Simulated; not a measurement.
Compare A (`[CH3][GeH2][O]C=O`) with its isomer B (`C[C@@H]1[O][Ge@@H]1[OH]`).

Computed with an electronic-structure code on PBE0-D4/def2-TZVP structures; ΔE is electronic, products minus reactants. CBS: MP2 limit from def2 TZ/QZ plus the TZ coupled-cluster correction, frozen cores. DFT in def2-TZVPP. B3LYP here is the variant with VWN-RPA as its local correlation; programs differ in this. For Ge outer-core shells are correlated without core-valence functions, which leaves a few kJ/mol of doubt a bond. Scalar relativity is left out up to krypton. Each species was taken in one conformer, which may not be the lowest.

A:

```xyz
11

C     0.6417   -0.4100   -1.4202
Ge    0.8846   -0.1603    0.4836
O    -0.3543    1.0610    1.1050
C    -1.6075    0.6702    1.0255
O    -1.9777   -0.3848    0.5792
H     0.6181    0.5587   -1.9206
H     1.4730   -0.9909   -1.8239
H    -0.2934   -0.9366   -1.6038
H     2.1783    0.5910    0.8296
H     0.7324   -1.4323    1.3242
H    -2.2953    1.4339    1.4214
```

B:

```xyz
11

C    -0.822   -0.187   -1.251
C     0.054    0.738   -0.463
O     1.429    0.306   -0.305
Ge    0.615    0.390    1.318
O     0.407   -1.188    2.083
H    -0.803   -1.207   -0.861
H    -1.856    0.164   -1.246
H    -0.476   -0.224   -2.289
H    -0.024    1.781   -0.779
H     1.246    1.310    2.352
H     0.230   -1.881    1.441
```

(1) Which isomer does CCSD(T)/CBS put lower? Give the gap. (An estimate is asked.)

(2) Give E(B) − E(A) in kJ/mol with B2PLYP, CCSD/def2-TZVPP, CCSD(T)/def2-TZVPP, ωB97M-V, B3LYP-D4, PBE0-D4, MP2/def2-TZVPP. (An estimate is asked.)

Largest T1 diagnostic: 0.014.

Results:

(1) The calculation gave: A, by 112.8 kJ/mol.

(2) Computed: B2PLYP 129.8, CCSD/def2-TZVPP 128.8, CCSD(T)/def2-TZVPP 124.8, ωB97M-V 129.1, B3LYP-D4 134.7, PBE0-D4 122.7, MP2/def2-TZVPP 116.6. None reverses the order clearly.

In def2-TZVPP, CCSD(T) changes the Hartree–Fock value by −46.0 kJ/mol (the triples alone add −4.0 kJ/mol) and MP2 changes it by −54.3 kJ/mol. From PBE to PBE0 (25 % exact exchange), in def2-TZVPP and without D4, E(B) − E(A) moves by +4.3 kJ/mol.

Wall times of runs on species here (11 atoms): PBE0-D4/def2-TZVPP single point (2 runs), 3.1 to 3.9 s each; B3LYP-D4/def2-TZVPP single point (2 runs), 4.8 to 6 s each; B97M-V/def2-TZVPP single point, 12 s; PBE0-D4/def2-TZVP relaxation (2 runs), 60 to 81 s each; PBE0-D4/def2-TZVP vibrational analysis, 3.5 min; CCSD(T)/def2-TZVPP single point (2 runs), 4.5 to 5.6 min each. They ran on 4 threads of Arm Neoverse V1 or Arm Neoverse V2. The hosts were shared, and the program was a development build.
